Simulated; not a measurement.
The numbers below are computed, except where a source is named.
Charge is removed step by step from the 7p up level of neutral flerovium, starting from [Rn] 5f14 6d10 7s2 7p(up 2, down 0). Level of theory: scalar-relativistic Kohn-Sham, PBE, spin-polarised, spherical densities, point nucleus (a radial shooting solver on a logarithmic mesh with Libxc functionals).

[
 {"removed (e)": "0", "E - E(0) (eV)": "0.000", "eigenvalue (eV)": "-3.610", "E minus straight line (eV)": "0.000"},
 {"removed (e)": "0.1", "E - E(0) (eV)": "0.388", "eigenvalue (eV)": "-4.153", "E minus straight line (eV)": "-0.259"},
 {"removed (e)": "0.2", "E - E(0) (eV)": "0.830", "eigenvalue (eV)": "-4.708", "E minus straight line (eV)": "-0.463"},
 {"removed (e)": "0.3", "E - E(0) (eV)": "1.329", "eigenvalue (eV)": "-5.273", "E minus straight line (eV)": "-0.611"},
 {"removed (e)": "0.4", "E - E(0) (eV)": "1.885", "eigenvalue (eV)": "-5.849", "E minus straight line (eV)": "-0.702"},
 {"removed (e)": "0.5", "E - E(0) (eV)": "2.498", "eigenvalue (eV)": "-6.434", "E minus straight line (eV)": "-0.735"},
 {"removed (e)": "0.6", "E - E(0) (eV)": "3.171", "eigenvalue (eV)": "-7.028", "E minus straight line (eV)": "-0.709"},
 {"removed (e)": "0.7", "E - E(0) (eV)": "3.903", "eigenvalue (eV)": "-7.630", "E minus straight line (eV)": "-0.624"},
 {"removed (e)": "0.8", "E - E(0) (eV)": "4.696", "eigenvalue (eV)": "-8.241", "E minus straight line (eV)": "-0.477"},
 {"removed (e)": "0.9", "E - E(0) (eV)": "5.550", "eigenvalue (eV)": "-8.859", "E minus straight line (eV)": "-0.270"},
 {"removed (e)": "1", "E - E(0) (eV)": "6.467", "eigenvalue (eV)": "-9.485", "E minus straight line (eV)": "0.000"}
]

Removing the whole electron costs 6.467 eV by Delta-SCF, against 3.610 eV from minus the eigenvalue at the starting occupation. Slater's transition state (half an electron removed) gives 6.434 eV. Integrating minus the eigenvalue over the occupation (Janak's theorem) gives 6.471 eV. In this scalar-relativistic scheme the density is built from large components alone, so the theorem holds only approximately. The mean slope of the eigenvalue, de/dn, is 5.87 eV per electron.

Run times: 11 timed runs behind this needed 0.32 to 0.34 s of wall time each (median 0.34 s), on one thread (processor not recorded).
